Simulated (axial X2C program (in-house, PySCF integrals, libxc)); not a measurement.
# Photoelectron levels of LvF⁻ by EOM-IP-CCSD

Calculated with an axial X2C code built on PySCF integrals: two-component X2C with atomic mean-field Coulomb and Gaunt terms, Gaussian nuclei, basis Lv dyall-acv3z, F dyall-av3z with contracted cores.

R = 2.747 Å (1.150 times 2.389 Å, the PBE0 minimum at charge -1 for the lowest determinant).

Vertical detachment energies of LvF⁻ to the states of LvF:

```csv
Ω of LvF,vertical detachment energy (eV),above lowest (cm⁻¹),ionised spinor,one-hole weight
3/2,1.697,0,94% Lv pπ,0.96
1/2,5.104,27487,"75% F pπ, 22% F pσ",0.91
3/2,5.171,28024,97% F pπ,0.91
1/2,5.237,28552,"71% F pσ, 23% F pπ",0.90
```

This point took 17 s on 1 thread of Intel(R) Xeon(R) Processor @ 2.30GHz, with other jobs on the host.

Reference electrons by ω block (each with its −ω partner): 1/2: 34, 3/2: 19, 5/2: 8, 7/2: 2. 14 electrons of LvF⁻ correlated (inner shells frozen), 94 natural virtual spinors (a truncated set); levels can be off by some tenths of an eV. Roots sought by Ω: (1/2: 4, 3/2: 3, 5/2: 1); rows need 60 % one-particle weight and stop where some Ω has no more roots. Missing are any skipped roots, higher Ω and states of a further excitation; these come out far too high here and may in truth be low or lowest. T1 of the reference 0.017 (Lee–Taylor). Number of frozen shells: Lv 6 s, 5 p, 4 d, 2 f; F 1 s.
